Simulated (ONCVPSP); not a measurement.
Building the ONCV potential for Ag (LDA (Perdew-Zunger), scalar-relativistic).

| Quantity | Value |
| --- | --- |
| Element | silver |
| Generator | ONCVPSP 4.0.1 |
| Type | optimised norm-conserving Vanderbilt (ONCV) |
| Functional | LDA (Perdew-Zunger) |
| Relativity | scalar-relativistic |
| Frozen core | [Ar] 3d10 |
| Valence charge | 19 |
| Reference configuration | 4s2 4p6 4d10 5s1 |
| Partial waves | 4s+5s: rc 1.65 bohr, ncon 5, nbas 9, qcut 8.2 1/bohr, 2 projectors; 4p: rc 1.00 bohr, ncon 4, nbas 8, qcut 8.4 1/bohr, 2 projectors, debl 2.9 Ha; 4d: rc 1.30 bohr, ncon 4, nbas 8, qcut 7.8 1/bohr, 3 projectors, debl 4 Ha |
| Local potential | polynomial inside 0.85 bohr (lpopt 3, dvloc0 6 Ha) |
| Core correction | Teter function, fcfact 5.75, rcfact 1.25 |

All-electron outer shells of the reference configuration (LDA (Perdew-Zunger), scalar-relativistic, ld1.x):

| shell | level (eV) | outermost node (bohr) | outermost maximum (bohr) |
| --- | --- | --- | --- |
| 3d | -358.91 | – | 0.27 |
| 4s | -95.08 | 0.44 | 0.82 |
| 4p | -58.67 | 0.44 | 0.87 |
| 4d | -7.66 | 0.43 | 1.04 |
| 5s | -4.72 | 1.11 | 2.49 |

What the tests gave:

```json
{
  "Cutoffs needed": "107 Ha and 197 Ha (the cutoffs (Ha) at which the residual kinetic energy of the hardest occupied pseudo-wave falls to 1 and 0.1 mHa per electron)",
  "Ghost test": "no bound ghost flagged; no localised positive-energy state flagged",
  "Largest excitation error": "-3.8 meV (all-electron minus pseudo) for 4s2 4p6 4d8 5s0, out of 4 test configurations",
  "rms error of d²Exc/dni dnj": "3.70 mHa without and 0.54 mHa with the model core"
}
```

Generation and tests took about 5.8 s on one core of a shared server CPU.
